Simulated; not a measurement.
Consider the substitution at a C–Si bond: `OC[SiH2][SbH2]` + `OBO` → `OBOCO` + `[SiH3][SbH2]`.

Isolated molecules relaxed with PBE0-D4/def2-TZVP; ΔE leaves out vibrations. CCSD(T)/CBS is the MP2 limit (def2-TZVPP, def2-QZVPP) plus CCSD(T) − MP2 in def2-TZVPP, frozen cores. This one scheme is used for every species. DFT in def2-TZVPP. Elements past krypton have def2 core potentials. For Sb outer-core shells are correlated without core-valence functions, which leaves a few kJ/mol of doubt a bond. One conformer a species, not always the lowest.

`OC[SiH2][SbH2]`:

Cartesian coordinates in Å:
```
O 1.153 -1.056 1.031
C 1.297 0.014 0.115
Si -0.127 0.120 -1.136
Sb -2.402 0.261 0.068
H 0.290 -0.978 1.452
H 1.411 0.980 0.627
H 2.229 -0.166 -0.429
H -0.151 -1.080 -2.014
H 0.019 1.335 -1.986
H -1.806 1.506 1.079
H -1.913 -0.935 1.193
```

`OBO`:

Cartesian coordinates in Å:
```
O -0.689 0.539 -0.655
B 0.284 0.093 0.189
O 0.308 -1.213 0.543
H -0.623 1.476 -0.847
H 1.127 0.820 0.634
H -0.406 -1.714 0.137
```

`OBOCO`:

```xyz
10

O    -0.492   -0.604    2.282
B    -0.626   -0.269    0.976
O     0.448   -0.482    0.174
C     0.428   -0.055   -1.164
O     0.913    1.239   -1.296
H    -1.291   -0.446    2.787
H    -1.649    0.182    0.532
H    -0.594   -0.037   -1.553
H     1.031   -0.776   -1.725
H     1.833    1.248   -1.014
```

`[SiH3][SbH2]`:

Z-matrix (Å, degrees):
```
Si
Sb 1 2.574
H 1 1.485 2 112.8
H 1 1.487 2 108.7 3 -121.0
H 1 1.487 2 108.6 3 121.0
H 2 1.708 1 90.9 3 -46.0
H 2 1.709 1 91.0 3 45.5
```

**Question.** Is it downhill or uphill in electronic energy at CCSD(T)/CBS, and by how much? (Estimate.)

**Answer.** Computed: Uphill: ΔE = +39.6 kJ/mol.

**Question.** What do these levels give: PBE-D4, ωB97M-V, PBE, r2SCAN, PBE0, HF/def2-TZVPP, MP2/def2-TZVPP, SCS-MP2/def2-TZVPP, CCSD/def2-TZVPP, CCSD(T)/def2-TZVPP, SCS-MP2/def2-QZVPP, HF/CBS(def2)? (An estimate is asked.)

**Answer.** The program gave: PBE-D4 40.1, ωB97M-V 35.4, PBE 36.4, r2SCAN 34.3, PBE0 34.1, HF/def2-TZVPP 12.4, MP2/def2-TZVPP 39.5, SCS-MP2/def2-TZVPP 32.6, CCSD/def2-TZVPP 30.8, CCSD(T)/def2-TZVPP 33.1, SCS-MP2/def2-QZVPP 36.4, HF/CBS(def2) 12.6 kJ/mol.

Largest T1 diagnostic among the species: 0.014.

The D4 term adds +6.1 kJ/mol with B3LYP and +3.4 kJ/mol with PBE0; it sums over pairs of atoms, weighted by their polarisabilities, and B3LYP, whose exchange is more repulsive, gets the larger term. In def2-TZVPP, CCSD(T) changes the Hartree–Fock value by +20.7 kJ/mol (the triples alone add +2.3 kJ/mol) and MP2 changes it by +27.1 kJ/mol.

B3LYP here is the variant with VWN-RPA as its local correlation; programs differ in this.

Wall-clock times of runs on species here (6 to 11 atoms): PBE-D4/def2-TZVPP single point (4 runs), 1 to 3 s each on 2 to 4 threads; B97M-V/def2-TZVPP single point, 6.5 s on 2 threads; wB97M-V/def2-TZVPP single point (4 runs), 3.4 to 12 s each on 2 to 4 threads; CCSD(T)/def2-QZVPP single point (2 runs), 6.5 to 23 s each on one NVIDIA H100 GPU, with 2 threads; PBE0-D4/def2-TZVP relaxation (4 runs), 11 to 22 s each on 2 to 4 threads; PBE0-D4/def2-TZVP vibrational analysis, 92 s on 2 threads. They ran on various AMD EPYC, Arm Neoverse and Intel Xeon processors (where recorded). Some hosts and some GPUs were shared, so the times are rough. The program was a development build.
